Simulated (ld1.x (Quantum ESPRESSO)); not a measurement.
Building the TM semilocal potential for curium (revPBE, scalar-relativistic).

* Element: curium (Cm)
* Generator: ld1.x (Quantum ESPRESSO) 7.5
* Type: norm-conserving Troullier–Martins (semilocal form)
* Functional: revPBE
* Relativity: scalar-relativistic
* Frozen core: [Xe] 4f14 5d10 6s2
* Valence charge: 16
* Reference configuration: 5f7 6p6 6d1 7s2 7p0
* Partial waves: 6p (bound): rc 1.65 bohr; 6d (bound): rc 4.00 bohr; 5f (bound): rc 1.20 bohr; 7s (bound): rc 3.20 bohr
* Local potential: the s channel
* Core correction: none

Poles of the logarithmic derivatives, all-electron (AE) and pseudo (PS). s: poles at 0.1, 3.3 (AE) and 0.1, 2.6 (PS) Ry. p: poles at -1.9, 1.0, 4.5 (AE) and -1.9, 1.0, 4.3 (PS) Ry. d: poles at 0.1, 2.4 (AE) and 0.1, 2.4 (PS) Ry. f: poles at -0.5, 1.7, 4.5 (AE) and -0.5, 1.7, 4.5 (PS) Ry. Test radius 4.34 bohr.

- Cutoffs needed: 160 Ry and 180 Ry (the cutoffs (Ry, on a coarse ladder) from which the occupation-weighted sum of valence levels, in a spherical-Bessel basis at the reference potential, stays within 10 and 1 mRy of its value at 400 Ry)
- Ghost test: no extra level below or beside the all-electron valence levels (p, d, f, s tested); the semilocal form is local in each channel, so this says nothing of the separable form that plane-wave codes build from it (spherical-Bessel basis up to 400 Ry, 20 bohr box)
- Configuration tests: 2 of 7 tests not solved or not reliable; not counted: 5f7 6p6 6d1 7s1 7p1 (solver errors, printed error -23.1 eV); 5f7 6p6 6d0 7s2 7p1 (solver errors, printed error -1.9 eV)

Timing: the calculation behind this needed 3.3 s of wall time on one thread (processor not recorded).
